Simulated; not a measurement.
`[NH2][Ga]([Cl])[Br]` + `N=C[SeH]` → `[Cl][GaH][Br]` + `N=C(N)[SeH]`  (redistribution)

Gas-phase electronic energies from the program, PBE0-D4/def2-TZVP geometries. CCSD(T)/CBS is the MP2 limit (def2-TZVPP, def2-QZVPP) plus CCSD(T) − MP2 in def2-TZVPP, frozen cores. DFT in def2-TZVPP. HSE06 is defined as in plane-wave codes. For Br, Ga, Se outer-core shells are correlated without core-valence functions, which leaves a few kJ/mol of doubt a bond. Scalar relativity is left out up to krypton. One conformer a species, not always the lowest.

`[NH2][Ga]([Cl])[Br]`:

```xyz
6

N     0.978    0.175   -0.434
Ga   -0.653   -0.104    0.254
Cl   -2.224   -0.805   -0.996
Br   -1.078    0.309    2.443
H     1.765    0.462    0.121
H     1.212   -0.038   -1.388
```

`N=C[SeH]`:

Z-matrix (Å, degrees):
```
C
Se 1 1.903
N 1 1.257 2 119.6
H 1 1.094 2 114.0 3 180.0
H 2 1.468 1 94.0 3 -180.0
H 3 1.018 1 111.3 2 -180.0
```

`[Cl][GaH][Br]`:

Z-matrix (Å, degrees):
```
Ga
Cl 1 2.130
Br 1 2.272 2 115.6
H 1 1.547 2 121.7 3 -180.0
```

`N=C(N)[SeH]`:

Z-matrix (Å, degrees):
```
C
N 1 1.365
Se 1 1.951 2 110.2
N 1 1.261 2 122.4 3 176.2
H 2 1.005 1 117.8 3 35.5
H 2 1.009 1 114.3 3 176.9
H 3 1.466 1 93.2 2 -153.1
H 4 1.012 1 113.4 2 -171.4
```

```tsv
level	ΔE (eV)
revPBE-D4	0.26
r2SCAN0-D4	0.36
HSE06-D4	0.32
B2PLYP	0.44
PBE	0.28
r2SCAN0	0.36
CCSD/def2-SVP	0.44
CCSD/CBS(def2)	0.55
```

**Question.** What does CCSD(T)/CBS give? (An estimate is asked.)

**Answer.** The program gave: +0.53 eV. The listed levels differ from it by -0.27, -0.17, -0.21, -0.09, -0.25, -0.17, -0.09, 0.02 eV.

Largest T1 diagnostic among the species: 0.012.

From PBE to PBE0 (25 % exact exchange), in def2-TZVPP and without D4, ΔE moves by +0.05 eV. At CCSD(T), def2-SVP lies −0.11 eV from the extrapolated value and def2-TZVPP −0.01 eV.

CCSD(T)/CBS has its own doubt, a few kJ/mol and more with outer-core shells, so smaller differences from it don't rank the levels.

Wall times of runs on species here (4 to 8 atoms): PBE-D4/def2-TZVPP single point (4 runs), 1.4 to 3.4 s each; PBE0-D4/def2-TZVPP single point (4 runs), 1.5 to 4 s each; CCSD(T)/def2-SVP single point (4 runs), 1.6 to 7.5 s each; r2SCAN0-D4/def2-TZVPP single point (4 runs), 2.8 to 7 s each; PBE0-D4/def2-TZVP relaxation (4 runs), 13 to 56 s each; PBE0-D4/def2-TZVP vibrational analysis (4 runs), 33 s to 2.5 min each. They ran on 2 to 4 threads of Arm Neoverse V1 or Arm Neoverse V2 (where recorded). Some hosts were shared, and the program was a development build.
